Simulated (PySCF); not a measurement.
The vertical singlet excitations below were computed for one of the candidates. Level of theory: TDDFT wB97X-D/def2-SVPD, vertical, gas phase, core orbitals frozen in the response in PySCF. Geometries: PBE0-D3(BJ)/def2-SVP, one conformer each.

| state | E (eV) | f | main configurations (H = HOMO, L = LUMO) |
| --- | --- | --- | --- |
| S1 | 7.42 | 0.0003 | H→L (89%) |
| S2 | 7.83 | 0.033 | H-1→L (85%) |
| S3 | 7.92 | 0.052 | H-2→L (87%) |
| S4 | 8.28 | 0.091 | H-3→L (68%), H-5→L (12%) |
| S5 | 8.33 | 0.0043 | H→L+2 (37%), H-4→L (31%) |
| S6 | 8.40 | 0.053 | H-5→L (50%), H→L+3 (20%), H-3→L (16%) |
| S7 | 8.43 | 0.028 | H-4→L (38%), H→L+2 (21%) |
| S8 | 8.69 | 0.086 | H→L+4 (41%), H→L+3 (16%), H-1→L+2 (14%) |
| S9 | 8.77 | 0.033 | H→L+1 (23%), H-2→L+2 (16%), H→L+5 (16%) |
| S10 | 8.85 | 0.018 | H-2→L+2 (30%) |

Orbital energies (eV): HOMO-3 -10.95, HOMO-2 -10.45, HOMO-1 -10.44, HOMO -9.96, LUMO 1.21, LUMO+1 2.33, LUMO+2 2.51.

**Question.** Which candidate is it?
A. `CN->B(Cl)(Cl)Cl`
B. `C1C[C@H]2CNC[C@@H]12`
C. `C[N+]#[C-]->B(Cl)(Cl)Cl`

**Answer.** A. Its S1, at 7.42 eV, is the highest among the candidates; the nearest of the others has S1 at 6.34 eV. S1 is HOMO→LUMO (89%). Löwdin shares by element: HOMO chlorine 99%; LUMO hydrogen 26% or more, boron 25%, carbon 12% (atoms not listed hold the other 37%). At the same level the other candidates give, for their lowest levels:
- `C1C[C@H]2CNC[C@@H]12`: 6.34 eV (f 0.008); 7.42 eV (f 0.075); 7.45 eV (f 0.004); 7.67 eV (f 0.000); 8.09 eV (f 0.018); T1 6.17 eV; HOMO -8.31, LUMO 2.42 eV
- `C[N+]#[C-]->B(Cl)(Cl)Cl`: 5.79 eV (f 0.009 summed over 2 states); 6.20 eV (f 0.003 summed over 2 states); 6.23 eV (f 0.000); 6.33 eV (f 0.065); 6.38 eV (f 0.035 summed over 2 states); T1 5.67 eV; HOMO -9.80, LUMO 0.18 eV
Triplets come from the Tamm–Dancoff approximation.

Run times: 3 timed runs behind this (TDDFT wB97X-D/def2-SVPD; inputs of 10 to 18 atoms) took 70 to 90 s of wall time each, on one thread of AMD EPYC (where recorded). Some hosts were shared with other jobs, which can slow a run.
